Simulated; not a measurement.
Reaction (hydrogenolysis of the Si–N bond): `C[Si](N)(O)F` + H₂ → `C[SiH](O)F` + NH₃

Isolated molecules relaxed with PBE0-D4/def2-TZVP; ΔE leaves out vibrations. CCSD(T)/CBS is the MP2 limit (def2-TZVPP, def2-QZVPP) plus CCSD(T) − MP2 in def2-TZVPP, frozen cores. This one scheme is used for every species. Functionals use def2-TZVPP. Each species was taken in one conformer, which may not be the lowest.

`C[Si](N)(O)F`:

```xyz
11

C     0.764   -1.152   -0.540
Si    0.061    0.352    0.269
N    -1.628    0.272    0.313
O     0.423    1.768   -0.469
F     0.748    0.439    1.723
H     0.437   -2.062   -0.030
H     1.856   -1.133   -0.510
H     0.450   -1.213   -1.584
H    -2.123   -0.585    0.490
H    -2.190    1.086    0.493
H     1.202    2.228   -0.155
```

H₂:

Z-matrix (Å, degrees):
```
H
H 1 0.746
```

`C[SiH](O)F`:

Z-matrix (Å, degrees):
```
C
Si 1 1.851
H 1 1.093 2 110.5
H 1 1.093 2 110.6 3 -119.8
H 1 1.093 2 111.4 3 119.7
O 2 1.634 1 113.2 3 179.7
F 2 1.601 1 107.2 3 -59.2
H 2 1.477 1 113.7 3 59.6
H 6 0.958 2 119.0 1 51.4
```

NH₃:

Z-matrix (Å, degrees):
```
N
H 1 1.013
H 1 1.013 2 107.1
H 1 1.013 2 107.1 3 -114.5
```

```tsv
level	ΔE (eV)
BLYP-D4	0.57
ωB97M-V	0.58
B2PLYP	0.52
r2SCAN0	0.58
```

(1) What does CCSD(T)/CBS give? (Estimate.)

Largest T1 diagnostic among the species: 0.011.

## Answers

(1) Computed: +0.56 eV. The listed levels differ from it by 0.01, 0.02, -0.04, 0.02 eV.

From BLYP to BHLYP (50 % exact exchange), in def2-TZVPP and without D4, ΔE moves by +0.06 eV. At CCSD(T), def2-SVP lies −0.12 eV from the extrapolated value and def2-TZVPP −0.02 eV. Leaving LDA and LC-ωPBE aside and taking each functional with its dispersion term where it has one, the values, not all of them listed here, spread over 0.08 eV, from B2PLYP to r2SCAN-D4. LDA lies +0.13 eV from PBE without D4.

CCSD(T)/CBS has its own doubt, a few kJ/mol and more with outer-core shells, so smaller differences from it don't rank the levels.

Wall times of runs on species here (2 to 11 atoms): BLYP-D4/def2-TZVPP single point (4 runs), 0.1 to 1.9 s each on 2 to 4 threads; r2SCAN-D4/def2-TZVPP single point (4 runs), 0.2 to 3.9 s each on 2 to 4 threads; CCSD(T)/def2-QZVPP single point (2 runs), 0.15 to 10 s each on 2 threads; PBE0-D4/def2-TZVP vibrational analysis (4 runs), 0.15 s to 1.8 min each on 2 to 4 threads. They ran on AMD EPYC 7R13 or Intel Xeon 6975P-C (where recorded). Some hosts were shared with other jobs. The program was a development build.
